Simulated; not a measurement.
Question: The mean radii <r> (bohr) of the occupied orbitals of an atom or ion are listed with their occupations. Calculated with a radial shooting solver on a logarithmic mesh with Libxc functionals: scalar-relativistic Kohn-Sham, LB94 model potential, spin-polarised, spherical densities, finite nucleus; Fermi nuclear charge, rms radius of each element as measured or else 0.836 A^(1/3) + 0.57 fm.

| orbital | occ. | <r> |
|---|---|---|
| 1s down | 1 | 0.01478 |
| 1s up | 1 | 0.01478 |
| 2s down | 1 | 0.06212 |
| 2s up | 1 | 0.06212 |
| 2p down | 3 | 0.05708 |
| 2p up | 3 | 0.05707 |
| 3s up | 1 | 0.1599 |
| 3s down | 1 | 0.1597 |
| 3p up | 3 | 0.1626 |
| 3p down | 3 | 0.1625 |
| 3d up | 5 | 0.1475 |
| 3d down | 5 | 0.1473 |
| 4s up | 1 | 0.3393 |
| 4s down | 1 | 0.3397 |
| 4p up | 3 | 0.3589 |
| 4p down | 3 | 0.3595 |
| 4d up | 5 | 0.3652 |
| 4d down | 5 | 0.3660 |
| 4f up | 7 | 0.3476 |

Name the element and its charge. Open shells, if any, are filled with parallel spins first.

Answer: Z = 87, francium, charge +34: Fr34+ in [Kr] 4d10 4f7. The 1s radius gives Z: for a bare nucleus <r> = (2 gamma + 1)/(2Z) with gamma = sqrt(1 - (Z/c)^2), 0.01463 bohr for Z = 87, and screening makes it slightly larger (0.01478 here). The occupations add up to 53, and the charge is Z minus that.

Cost: the run behind this took 0.37 s on one thread (processor not recorded).
